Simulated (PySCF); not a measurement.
C2H2BF2N, SMILES C1B([C@H](F)N=1)F.

Geometry: r2SCAN-D4/def2-SVP. The structure was generated by enumeration; whether it is a known compound was not checked.

These are TDDFT-PBE/def2-SVPD (PySCF) values and carry that method's errors.

Vertical excitations. Gas-phase values at a fixed geometry.

```
state  energy (eV)  λ (nm)      f                                                               main pairs
-----  -----------  ------  -----  -----------------------------------------------------------------------
S1            3.99     310  0.010                                                           HOMO→LUMO 97 %
S2            4.73     262  0.006                                                         HOMO−1→LUMO 98 %
S3            5.82     213  0.055                                                         HOMO→LUMO+1 87 %
S4            5.96     208  0.008                                       HOMO−2→LUMO 68 %, HOMO−3→LUMO 23 %
S5            6.41     193  0.002                                                       HOMO−1→LUMO+1 98 %
S6            6.71     185  0.008                                                         HOMO→LUMO+2 87 %
S7            7.04     176  0.033                      HOMO−4→LUMO 39 %, HOMO−3→LUMO 33 %, HOMO→LUMO+2 7 %
S8            7.32     169  0.001                                       HOMO→LUMO+3 46 %, HOMO−4→LUMO 39 %
S9            7.48     166  0.070  HOMO→LUMO+3 48 %, HOMO−4→LUMO 17 %, HOMO−3→LUMO 10 %, HOMO−2→LUMO+1 9 %
S10           7.62     163  0.011                                                       HOMO−1→LUMO+2 97 %
T1            3.05     406      0                                                           HOMO→LUMO 98 %
T2            4.23     293      0                                                         HOMO−1→LUMO 98 %
T3            4.89     253      0                     HOMO→LUMO+1 44 %, HOMO−2→LUMO 35 %, HOMO−3→LUMO 18 %
T4            5.01     247      0                     HOMO→LUMO+1 54 %, HOMO−2→LUMO 26 %, HOMO−3→LUMO 17 %
```
Triplets are in the Tamm–Dancoff approximation, which puts them higher than full response would, so one can lie above its singlet here.
